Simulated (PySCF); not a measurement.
F2Sc, charge +1, singlet, at a GFN2-xTB geometry (such geometries of metal compounds can be far from the true shape) (the multiplicity is a formal guess); PBE0/3-21G (PySCF).

A correct input:

Input for PySCF:
```python
from pyscf import gto, scf, dft

mol = gto.M(
    atom='''
Sc    0.28637598    0.13181402    0.09608983
F    -0.53787985    1.05786481   -1.16690985
F    -0.13033078   -1.36543086    0.94270025
''',
    basis='3-21g',
    charge=1,
    verbose=4,
)

mf = dft.RKS(mol)
mf.xc = 'pbe0'
mf.kernel()
```

It converges to -955.08128 Eh.

Edit:
```diff
     atom='''
-Sc    0.28637598    0.13181402    0.09608983
+Sc    0,28637598    0.13181402    0.09608983
```

Predict the outcome of the edited job.

A coordinate of atom 1 has a decimal comma. The run doesn't converge: `SCF not converged.`.

Edit:
```diff
     basis='3-21g',
-    charge=1,
+    charge=2,
 )
```

What happens when this is run?

The charge was typed as 2. The program stops before any SCF cycle: `RuntimeError: Electron number 37 and spin 0 are not consistent`.

Edit:
```diff
     charge=1,
+    spin=2,
 )
-mf = dft.RKS(mol)
+mf = dft.UKS(mol)
 mf.xc = 'pbe0'
```

What happens when this is run?

The spin was typed as 2, another state of the same parity. The run ends without an error, but with the wrong result: -954.86023 Eh against -955.08128 Eh for the correct input (138.7 kcal/mol). Signs: electrons (alpha, beta) 20, 18 in place of 19, 19; <S^2> 2.01 in place of 0.00.

Edit:
```diff
 mf.xc = 'pbe0'
+mf.max_cycles = 200
+mf.conv_tol = 1e-2
 mf.kernel()
```

What happens when this is run?

mf.max_cycles is no attribute (max_cycle is), and conv_tol is loose. The run ends without an error, but with the wrong result: -955.07807 Eh against -955.08128 Eh for the correct input (2.01 kcal/mol).
